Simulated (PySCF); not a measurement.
## NaAc: from constants to spectrum

RHF-CCSD(T) constants of NaAc, singlet, about 0.0 electrons in the 5f shell (Mulliken) (Na ANO-RCC-VDZP, Ac ANO-RCC-VDZP; spin-free X2C with a Gaussian nucleus (PySCF 2.14); masses 22.9898 and 227.0277 u):

```
ωe                      : 118.8 cm⁻¹
ωexe                    : 0.666 cm⁻¹
Be                      : 0.055599 cm⁻¹
αe                      : 0.000320 cm⁻¹
De to Na + Ac (6d1 7s2) : 0.56 eV
```

What force constant and bond length do these constants imply?

Reduced mass μred = 20.876 u; k = 5.8918×10⁻⁷·μred·ωe² (u, cm⁻¹, mdyn/Å) = 0.174 mdyn/Å; Re = √(16.8576/(μred·Be)) (u, cm⁻¹, Å) = 3.811 Å.

Estimate the centrifugal constant D from the Kratzer relation and find the Dunham coefficient a1.

D = 4Be³/ωe² = 4.87e-08 cm⁻¹; a1 = −1 − αeωe/(6Be²) = -3.05.

Correlated steps freeze 35 core orbitals. Correlated levels converge slowly with the basis: in double zeta they bind strong bonds too weakly, by up to about 1 eV, and carry superposition errors of some tenths. These are scalar-relativistic numbers at best; spin–orbit coupling would shift them, the dissociation energy most. Where the molecule has an RHF reference, its open-shell atoms are computed with UHF. The CCSD T1 diagnostic is raised, a sign that a single reference may not be enough here.
